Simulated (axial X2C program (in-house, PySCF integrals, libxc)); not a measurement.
Which molecule has these constants?

Calculated with an in-house relativistic program for diatomic molecules, spin-free (one-electron X2C) or two-component (2c: spin–orbit coupling with atomic mean-field Coulomb and Gaunt terms, which also bring small scalar terms), in Dyall basis sets with cores contracted in-house; open shells are unrestricted.

A two-component PBE0 calculation in a Dyall 3-zeta basis gave Re = 2.847 Å, ωe = 129.0 cm⁻¹, De = 0.11 eV, dipole magnitude 0.30 D, Ω = 0.

**Question.** Which molecule is it?
A. BePt
B. BeHg
C. CsBe
D. BePb
E. BeAt

**Answer.** B. The others have BeAt 2.295 Å and 531.1 cm⁻¹ (Ω = 1/2); CsBe 3.720 Å and 143.1 cm⁻¹ (Ω = 1/2); BePb 2.528 Å and 298.5 cm⁻¹ (Ω = 0); BePt 1.871 Å and 798.5 cm⁻¹ (Ω = 0).

Each entry is the lowest single determinant of a limited PBE0 search at one distance. De goes to single-determinant-based atoms at the same level (for ions the charge split of lowest energy) and is withheld (n/a) where an atom does not fit its ground term or J level. Main or longest-lived isotopes. One determinant is a doubtful description, or other states lie close, for BePb; these need not be ground states, and all values refer to the states named. With several unpaired electrons the Ω given is that of one determinant, not necessarily of the lowest component. The functionals have no current term, which raises determinants with orbital currents.

Timing: 5 timed runs behind this (inputs of 2 atoms) took 6.3 to 11 s of wall time each (median 8.3 s), on 1 to 2 threads of various Arm Neoverse processors. The hosts were shared, so the times are rough.
